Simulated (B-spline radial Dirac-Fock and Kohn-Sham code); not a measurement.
# Cm: input and output of one calculation

ΔSCF core binding energies without Breit or QED terms, calculated with a radial B-spline solver. Keys: rel is the Hamiltonian (dirac, or spin-free x2c and nr, where L3 and M5 stand for the whole 2p and 3d shells), method is hf or an exchange,correlation pair (spin-unpolarised, also for the hole states), nuc the nuclear model, radius_factor scales its radius, rmax is the box in bohr, h the logarithmic mesh step, order the B-spline order, points the quadrature points per cell, c_factor scales the speed of light, and damp, ndamp, maxit and tol steer the iteration. The run stops when the commutator error falls below 10·tol·max(1, Z/10), or the numerical noise floor, and the energy has settled to about 1e-8 Ha; the virial ratio is −V/T.

Input (task.json):

```json
{"items": [{"Z": 96, "q": 0, "cfg": [[1, 0, 2], [2, 0, 2], [2, 1, 6], [3, 0, 2], [3, 1, 6], [3, 2, 10], [4, 0, 2], [4, 1, 6], [4, 2, 10], [4, 3, 14], [5, 0, 2], [5, 1, 6], [5, 2, 10], [5, 3, 7], [6, 0, 2], [6, 1, 6], [6, 2, 1], [7, 0, 2]], "A": 247, "rrms": 5.8153, "do": "settings", "holes": ["K", "L3", "M5"],
  "settings": [{"rel": "dirac", "method": "hf", "nuc": "fermi", "radius_factor": 1.0, "rmax": 45.0, "h": 0.3, "order": 8, "points": 10, "c_factor": 1.0, "maxit": 60, "damp": 0.5, "ndamp": 3, "tol": 1e-08}]}]}
```

Command: `python xray2_run.py task.json out`

Ground-state iterations:

```
iter   energy (Ha)        error
   1   -31302.40812221  4.37e+00
   2   -31315.38686183  6.44e-01
   3   -31323.49604055  2.05e-01
   4   -31324.31743786  8.37e-02
   5   -31324.45598931  2.80e-02
   6   -31324.48021217  1.13e-02
   7   -31324.48294038  3.20e-03
   8   -31324.48365024  1.87e-03
   9   -31324.48383307  3.34e-04
  10   -31324.48384070  6.19e-05
  11   -31324.48384104  7.37e-06
  12   -31324.48384104  9.26e-07
```

The ground state converged in 12 iterations, with total energy -31324.48384 Ha, virial ratio 1.79877 and highest orbital energy -4.81 eV. ΔSCF binding energies: K (1s) 129094.1 eV, L3 (2p3/2) 19045.6 eV, M5 (3d5/2) 4027.3 eV.
